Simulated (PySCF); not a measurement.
Below is a simulated gas-phase C 1s photoelectron spectrum of `CC(C)=PCCCO`.

Every computed line was given a Gaussian of 0.6 eV full width at half maximum and an area set by the number of equivalent atoms; the highest printed point is 100. Computed with delta-SCF UKS SCAN, pcX-2 on the ionised atom, pcseg-1 elsewhere, spin-free X2C (PySCF 2.14.0).

binding energy (eV), intensity and a bar:
```
    289.1          0 
    289.2          1 
    289.3          2 #
    289.4          4 #
    289.5         10 ###
    289.6         18 #####
    289.7         29 #########
    289.8         42 #############
    289.9         54 ################
    290.0         63 ###################
    290.1         69 #####################
    290.2         73 ######################
    290.3         80 ########################
    290.4         89 ###########################
    290.5         97 #############################
    290.6        100 ##############################
    290.7         92 ############################
    290.8         75 #######################
    290.9         53 ################
    291.0         33 ##########
    291.1         18 #####
    291.2          8 ##
    291.3          4 #
    291.4          3 #
    291.5          5 #
    291.6          9 ###
    291.7         16 #####
    291.8         23 #######
    291.9         29 #########
    292.0         32 ##########
    292.1         30 #########
    292.2         24 #######
    292.3         16 #####
    292.4          9 ###
    292.5          5 #
    292.6          2 #
    292.7          1 
    292.8          0 
    292.9          0
```

Question: Count the maxima, the lines and the sites behind this envelope.

Answer: The curve has 2 maxima (at 290.6 and 292.0 eV). Under it lie 6 lines from 6 inequivalent carbon sites. At this width some lines have no maximum of their own.

Question: Decompose the envelope and assign each component. Numbering: `[CH3:1][C:2]([CH3:3])=[P:4][CH2:5][CH2:6][CH2:7][OH:8]`.

Answer: 
```tsv
position (eV)	relative area	line	atoms	environment
289.92	1	C 1s	C2	carbon bonded to 2 C and P
290.14	1	C 1s	C5	sp3 carbon bound to phosphorus
290.56	1	C 1s	C1	methyl carbon
290.62	1	C 1s	C6	chain CH2 carbon
290.69	1	C 1s	C3	methyl carbon
292.00	1	C 1s	C7	carbinol carbon (C–OH)
```

Question: What are the centre and the root-mean-square width of the whole band?

Answer: The area-weighted mean of the lines is 290.65 eV. Their own spread about it is 0.66 eV (rms) and each Gaussian has σ = 0.6/2.355 = 0.25 eV; the variances add, which gives 0.71 eV.

The listed C 1s values span 2.08 eV, from C2 (bonded to 2 C and P (double bond)) to C7 (bonded to O, C and 2 H). Summing the Pauling electronegativity differences to the bonded atoms, each weighted by its formal bond order, gives -0.72 for the lowest site and +0.19 for the highest; no listed site has a larger sum than the highest. The smallest sum, -1.06, belongs to C5, 0.22 eV above the lowest.

The curve has no shake-up lines and no vibrational structure. The unrestricted hole states depart most from a pure doublet (⟨S²⟩ = 0.75; over 0.85 named) for C 1s of C2 (0.86), which makes this value less certain. One conformer (not necessarily the lowest) at the PBE0-D3(BJ)/def2-SVP geometry, without solvent, vibrations or thermal averaging.

The values belong to the conformer `[CH3:1][C:2]([CH3:3])=[P:4][CH2:5][CH2:6][CH2:7][OH:8]`: C2–P4–C5–C6 82°, P4–C5–C6–C7 70°, C5–C6–C7–O8 -55°, H–O8–C7–C6 -53°.

The PySCF run behind this (21 atoms in its input) took 3.2 min of wall time on one thread of Intel Xeon Platinum 8375C, with a peak memory of 0.63 GiB. The host was shared, so the time is rough.
